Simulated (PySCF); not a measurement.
Species: C₄H₉F₃Si₂.
SMILES with atom numbers: `[F:1][C:2]([F:3])([F:4])[Si@H:5]1[CH2:6][CH2:7][CH2:8][SiH2:9]1`

Geometry (PBE0-D3(BJ)/def2-SVP, Å), atoms numbered from 1 in this order:
```
atom  x, y, z in Å
F1    -3.2247    1.3401    0.3258
C2    -2.5296    0.3508   -0.2524
F3    -3.3789   -0.6727   -0.4410
F4    -2.1689    0.7855   -1.4763
Si5   -0.9637   -0.1566    0.7644
C6     0.0604   -1.3817   -0.2675
C7     1.5477   -1.0063   -0.1664
C8     1.7885    0.4872   -0.4323
Si9    0.6802    1.5065    0.7358
H10   -1.4520   -0.6814    2.0724
H11   -0.1183   -2.4289    0.0207
H12   -0.2813   -1.2753   -1.3123
H13    2.1411   -1.6193   -0.8660
H14    1.9209   -1.2607    0.8424
H15    1.5014    0.7363   -1.4692
H16    2.8527    0.7498   -0.3249
H17    0.2722    2.8322    0.1847
H18    1.3218    1.7019    2.0733
```

A calculation gives these core lines: C 1s: 290.28 (area 1), 290.34 (area 1), 290.92 (area 1), 297.06 (area 1) eV; F 1s: 693.47 eV; Si 1s: 1846.08 (area 1), 1846.23 (area 1) eV; Si 2p3/2: 106.38 (area 1), 106.56 (area 1) eV.

Method used: delta-SCF UKS SCAN, pcX-2 on the ionised atom, pcseg-1 elsewhere, spin-free X2C in PySCF 2.14.0. The structure is a single PBE0-D3(BJ)/def2-SVP conformer in the gas phase; no vibrational or solvent corrections.

Question: Assign the Si 1s lines to atoms.

Answer: 1846.08 eV: Si9 (SiH2 silicon); 1846.23 eV: Si5 (SiH silicon). The 2 Si 1s values lie within 0.15 eV of each other; Gaussian lines of 0.5 eV full width would blend them into one maximum.

Question: Order the silicon atoms by Si 2p3/2 binding energy.

Answer: 106.38 eV: Si9 (SiH2 silicon); 106.56 eV: Si5 (SiH silicon). The 2 Si 2p3/2 values lie within 0.18 eV of each other.

Bonded neighbours of each site: F1/F3/F4: C; C2: 3 F and Si; Si5: 2 C, H and Si; C6: C, 2 H and Si; C7: 2 C and 2 H; C8: C, 2 H and Si; Si9: C, 2 H and Si.

Question: Which effective nuclear charge Zeff reproduces each element's mean 1s value in the hydrogen-like formula E = 13.606 eV × Zeff²?

Answer: C (Z = 6): mean 292.1 eV, Zeff = 4.63, Z − Zeff = 1.37; F (Z = 9): mean 693.5 eV, Zeff = 7.14, Z − Zeff = 1.86; Si (Z = 14): mean 1846.2 eV, Zeff = 11.65, Z − Zeff = 2.35. Means run over the listed sites, weighted by atom count.

Topologically equivalent atoms share the value of their first member; where this conformer doesn't relate them by symmetry, their own values could differ. The 2p values add to the ΔSCF energy of one spin-free hole a correction within the shell (spin–orbit coupling, ligand field). 2p1/2 minus 2p3/2 (ligand field included): Si 0.62 eV.

Run time: the PySCF run behind this (18 atoms in its input) took 5.9 min of wall time on one thread of Intel Xeon at 2.5 GHz, with a peak memory of 0.8 GiB. The host was shared with other jobs.
